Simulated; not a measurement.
The numbers below are computed, except where a source is named.
Exchange energies: the exact (Fock) value of the Kohn-Sham orbitals and density-functional approximations, in hartree. Species: H 1s1; Ra2+ [Rn]; Ir4+ [Xe] 4f14 5d5. Level of theory: non-relativistic Kohn-Sham, PBE, spin-polarised, spherical densities, point nucleus (a radial shooting solver on a logarithmic mesh with Libxc functionals). Every spin shell is full or empty, so the densities are truly spherical. Functionals are evaluated on that one density, not self-consistently.

functional          H      Ra2+      Ir4+
exact       -0.306825  -401.108  -322.669
LDA          -0.26378   -386.30   -310.28
B88          -0.30537   -401.17   -323.02
OPTX         -0.30604   -408.93   -328.81
WC           -0.29557   -398.53   -320.75
AM05         -0.27368   -387.02   -310.97
TPSS         -0.30755   -399.13   -321.46
r2SCAN       -0.30751   -400.17   -322.23
Tao-Mo       -0.30777   -397.60   -320.11
MVS          -0.30759   -401.22   -323.03

Run times: 3 timed runs behind this took 0.07 to 0.27 s of wall time each, on one thread (processor not recorded).
